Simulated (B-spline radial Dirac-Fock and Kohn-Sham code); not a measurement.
Level of theory: Dirac-Fock ΔSCF + Breit + QED; a radial B-spline solver. Free neutral atoms.

**Question.** Order these X-ray lines by photon energy, lowest first.
A. Es Kβ3
B. Am Kβ1
C. Th Kβ3
D. U Kβ2'
E. Md Kβ2'
F. Cm Kβ2'

**Answer.** C (104804.6 eV), D (114540.7 eV), B (120261.0 eV), F (127016.0 eV), A (131826.0 eV), E (144093.2 eV).

**Question.** Order these X-ray lines by photon energy, lowest first.
A. Hf Lℓ
B. Lu Lβ6
C. Ba Lγ4
D. Os Lβ4
E. Sm Lβ6
F. W Lℓ

**Answer.** C (5981.6 eV), E (6359.5 eV), A (6954.7 eV), F (7379.7 eV), B (8731.9 eV), D (10177.7 eV).

Values without a named source are computed, but for edge energies of neutral atoms, which are taken from tables.
